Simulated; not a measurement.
Consider the ligand exchange at the Al–C bond: `C[CH2][Al]([NH2])[F]` + NH₃ → `[NH2][Al]([NH2])[F]` + `CC`.

Gas-phase electronic energies from the program, PBE0-D4/def2-TZVP geometries. CCSD(T)/CBS adds triple-zeta CCSD(T) − MP2 to the extrapolated MP2 energy (def2 sets, frozen cores). This one scheme is used for every species. Functionals use def2-TZVPP. B3LYP here is the variant with VWN-RPA as its local correlation; programs differ in this. One conformer a species, not always the lowest.

```
         level  ΔE (kcal/mol)
       PBE0-D4          -21.5
         B3LYP          -23.8
   HF/def2-SVP          -26.2
MP2/def2-QZVPP          -23.4
```

Question: What does CCSD(T)/CBS give? (Best estimate.)

Answer: The calculation gave: -22.8 kcal/mol. The listed levels differ from it by 1.3, -1.0, -3.4, -0.6 kcal/mol.

Largest T1 diagnostic among the species: 0.011.

Leaving LDA and LC-ωPBE aside and taking each functional with its dispersion term where it has one, the values, not all of them listed here, spread over 3.9 kcal/mol, from BHLYP-D4 to PBE-D4. From PBE to PBE0 (25 % exact exchange), in def2-TZVPP and without D4, ΔE moves by −1.1 kcal/mol.

CCSD(T)/CBS has its own doubt, a few kJ/mol and more with outer-core shells, so smaller differences from it don't rank the levels.

Wall times of runs on species here (4 to 12 atoms): PBE0-D4/def2-TZVPP single point (4 runs), 0.46 to 4.1 s each; PBE0-D4/def2-TZVP vibrational analysis (4 runs), 7.5 s to 2.6 min each. They ran on 2 to 4 threads of AMD EPYC 7R13 or Arm Neoverse V2 (where recorded). Some hosts were shared, and the program was a development build.
